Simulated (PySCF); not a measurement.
H₂Al₂Br₄O₂, charge -1, doublet, geometry from GFN2-xTB of the parent state (such geometries of metal compounds can be far from the true shape) (a state made from the parent by changing its charge; the spin is typed, not shown lowest) (in this run its highest filled SCF level lies above zero, so its values depend strongly on the basis, on diffuse functions most of all); PySCF with DF-PBE/3-21G.

PySCF was given this input:
```python
from pyscf import gto, scf, dft

mol = gto.Mole()
mol.atom = '''
    Al    1.38701009    0.11233552   -0.00946622
    Al   -1.38701009   -0.11233552    0.00946622
    O    -0.09847626    1.21491156   -0.01160430
    H    -0.17618393    2.17359896   -0.02076126
    Br    2.46872936    0.21877286    1.95431315
    Br    2.44502965    0.17919805   -1.98784913
    O     0.09847626   -1.21491156    0.01160430
    H     0.17618393   -2.17359896    0.02076126
    Br   -2.44502965   -0.17919805    1.98784913
    Br   -2.46872936   -0.21877286   -1.95431315
'''
mol.basis = '3-21g'
mol.charge = -1
mol.spin = 1
mol.verbose = 4
mol.build()

mf = dft.UKS(mol)
mf.xc = 'pbe'
mf = mf.density_fit(auxbasis='def2-universal-jkfit')
mf.kernel()
```

What the program printed (banner, timings and long lists left out):

```
PySCF version 2.14.0

[INPUT] verbose = 4
[INPUT] num. atoms = 10
[INPUT] num. electrons = 185
[INPUT] charge = -1
[INPUT] spin (= nelec alpha-beta = 2S) = 1
[INPUT] symmetry False subgroup None
[INPUT] Mole.unit = angstrom
[INPUT] Symbol           X                Y                Z      unit          X                Y                Z       unit  Magmom
[INPUT]  1 Al     1.387010090000   0.112335520000  -0.009466220000 AA    2.621069202108   0.212283366861  -0.017888563235 Bohr   0.0
[INPUT]  2 Al    -1.387010090000  -0.112335520000   0.009466220000 AA   -2.621069202108  -0.212283366861   0.017888563235 Bohr   0.0
[INPUT]  3 O     -0.098476260000   1.214911560000  -0.011604300000 AA   -0.186093161171   2.295850113968  -0.021928948867 Bohr   0.0
[INPUT]  4 H     -0.176183930000   2.173598960000  -0.020761260000 AA   -0.332939375250   4.107506739039  -0.039233095401 Bohr   0.0
[INPUT]  5 Br     2.468729360000   0.218772860000   1.954313150000 AA    4.665222366073   0.413420788888   3.693116615136 Bohr   0.0
[INPUT]  6 Br     2.445029650000   0.179198050000  -1.987849130000 AA    4.620436404941   0.338635236556  -3.756490432655 Bohr   0.0
[INPUT]  7 O      0.098476260000  -1.214911560000   0.011604300000 AA    0.186093161171  -2.295850113968   0.021928948867 Bohr   0.0
[INPUT]  8 H      0.176183930000  -2.173598960000   0.020761260000 AA    0.332939375250  -4.107506739039   0.039233095401 Bohr   0.0
[INPUT]  9 Br    -2.445029650000  -0.179198050000   1.987849130000 AA   -4.620436404941  -0.338635236556   3.756490432655 Bohr   0.0
[INPUT] 10 Br    -2.468729360000  -0.218772860000  -1.954313150000 AA   -4.665222366073  -0.413420788888  -3.693116615136 Bohr   0.0

nuclear repulsion = 2024.71094820346
number of shells = 68
number of NR pGTOs = 306
number of NR cGTOs = 136
basis = 3-21g
ecp = {}

******** <class 'pyscf.df.df_jk.DFUKS'> ********
method = DFUKS
initial guess = minao
damping factor = 0
level_shift factor = 0
DIIS = <class 'pyscf.scf.diis.CDIIS'>
diis_start_cycle = 1
diis_space = 8
diis_damp = 0
SCF conv_tol = 1e-09
SCF conv_tol_grad = None
SCF max_cycles = 50
direct_scf = False
number electrons alpha = 93  beta = 92
XC library pyscf.dft.libxc version 7.1.2
    S. Lehtola, C. Steigemann, M. J. T. Oliveira, and M. A. L. Marques,  SoftwareX 7, 1–5 (2018)
XC functionals = pbe
    J. P. Perdew, K. Burke, and M. Ernzerhof,  Phys. Rev. Lett. 77, 3865 (1996)
    J. P. Perdew, K. Burke, and M. Ernzerhof,  Phys. Rev. Lett. 78, 1396 (1997)
    J. P. Perdew, K. Burke, and M. Ernzerhof,  Phys. Rev. Lett. 77, 3865 (1996)
    J. P. Perdew, K. Burke, and M. Ernzerhof,  Phys. Rev. Lett. 78, 1396 (1997)
radial grids:
    Treutler-Ahlrichs [JCP 102, 346 (1995); DOI:10.1063/1.469408] (M4) radial grids

becke partition: Becke, JCP 88, 2547 (1988); DOI:10.1063/1.454033
pruning grids: <function nwchem_prune>
grids dens level: 3
symmetrized grids: False
atomic radii adjust function: <function treutler_atomic_radii_adjust>
small_rho_cutoff = 0
Set gradient conv threshold to 3.16228e-05
tot grids = 167840
init E= -10868.4454539342

cycle= 1 E= -10878.2657930852  delta_E= -9.82  |g|= 0.783  |ddm|= 3.09
cycle= 2 E= -10877.7807703523  delta_E= 0.485  |g|= 1.37  |ddm|= 3.16
cycle= 3 E= -10878.4887652642  delta_E= -0.708  |g|= 0.237  |ddm|= 2.59
cycle= 4 E= -10878.5233216769  delta_E= -0.0346  |g|= 0.0399  |ddm|= 0.831
cycle= 5 E= -10878.5245193078  delta_E= -0.0012  |g|= 0.011  |ddm|= 0.111
cycle= 6 E= -10878.5246253407  delta_E= -0.000106  |g|= 0.000918  |ddm|= 0.0399
cycle= 7 E= -10878.5246257336  delta_E= -3.93e-07  |g|= 0.00014  |ddm|= 0.00224
cycle= 8 E= -10878.5246257498  delta_E= -1.62e-08  |g|= 2.86e-05  |ddm|= 0.000609
cycle= 9 E= -10878.5246257505  delta_E= -7.11e-10  |g|= 3.48e-06  |ddm|= 0.000225
Extra cycle  E= -10878.5246257505  delta_E= 3.64e-12  |g|= 5.49e-06  |ddm|= 3.46e-05
converged SCF energy = -10878.5246257505  <S^2> = 0.7507582  2S+1 = 2.0007581
```
